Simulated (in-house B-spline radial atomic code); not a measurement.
Ionisation energies along the 67-electron series, configuration 1s2 2s2 2p6 3s2 3p6 3d10 4s2 4p6 4d10 4f14 5s2 5p1/2(2) 5p3/2(3), as differences of self-consistent energies. Dirac energy differences include first-order Breit, QED and recoil terms. NIST's values go from ground level to ground level; the uncertainty of those that are theory runs from under 0.1 % in few-electron ions to several per cent in heavy many-electron ones. Computed with a radial B-spline atomic code at the basis-set limit: Dirac-Hartree-Fock, jj configuration that fills j = l - 1/2 first, finite nuclei.

A number in brackets counts the electrons of a j subshell.

```tsv
ion	configuration after	ionisation energy (eV)	IE/(q+1)² (eV)	-ε less Coulomb ΔSCF (eV)	Breit and QED recoil part (eV)	tabulated value (eV)	computed minus tabulated (eV)
Re8+	[Kr] 4d10 4f14 5s2 5p1/2(2) 5p3/2(2)	162.0	2	0.63137	-0.13582	165	-3.0
Os9+	[Kr] 4d10 4f14 5s2 5p1/2(2) 5p3/2(2)	186.6	1.8664	0.61249	-0.15541	190	-3.4
Ir10+	[Kr] 4d10 4f14 5s2 5p1/2(2) 5p3/2(2)	?	?	?	?	?	?
Pt11+	[Kr] 4d10 4f14 5s2 5p1/2(2) 5p3/2(2)	239.8	1.6652	0.58597	-0.19993	245	-5.2
Au12+	[Kr] 4d10 4f14 5s2 5p1/2(2) 5p3/2(2)	268.3	1.5874	0.5766	-0.22484	275	-6.7
Hg13+	[Kr] 4d10 4f14 5s2 5p1/2(2) 5p3/2(2)	298.0	1.5203	0.56907	-0.25153	307	-9.0
Tl14+	[Kr] 4d10 4f14 5s2 5p1/2(2) 5p3/2(2)	328.9	1.462	0.56302	-0.28003	340	-11.1
Pb15+	[Kr] 4d10 4f14 5s2 5p1/2(2) 5p3/2(2)	?	?	?	?	?	?
Bi16+	[Kr] 4d10 4f14 5s2 5p1/2(2) 5p3/2(2)	?	?	?	?	?	?
Po17+	[Kr] 4d10 4f14 5s2 5p1/2(2) 5p3/2(2)	429.2	1.3246	0.55118	-0.37674	444	-14.8
```

**Question.** Fill in the row of Ir10+.

**Answer.** ionisation energy (eV): 212.6; IE/(q+1)² (eV): 1.7568; -ε less Coulomb ΔSCF (eV): 0.5977; Breit and QED recoil part (eV): -0.17679; tabulated value (eV): 217; computed minus tabulated (eV): -4.4.

**Question.** Fill in the row of Pb15+.

**Answer.** ionisation energy (eV): 361.1; IE/(q+1)² (eV): 1.4107; -ε less Coulomb ΔSCF (eV): 0.55816; Breit and QED recoil part (eV): -0.31038; tabulated value (eV): 374; computed minus tabulated (eV): -12.9.

**Question.** Fill in the row of Bi16+.

**Answer.** ionisation energy (eV): 394.5; IE/(q+1)² (eV): 1.3652; -ε less Coulomb ΔSCF (eV): 0.55426; Breit and QED recoil part (eV): -0.3426; tabulated value (eV): 409; computed minus tabulated (eV): -14.5.

Cost: 20 timed runs behind this needed 0.87 to 3.2 s of wall time each (median 1.4 s), on one thread (processor not recorded).
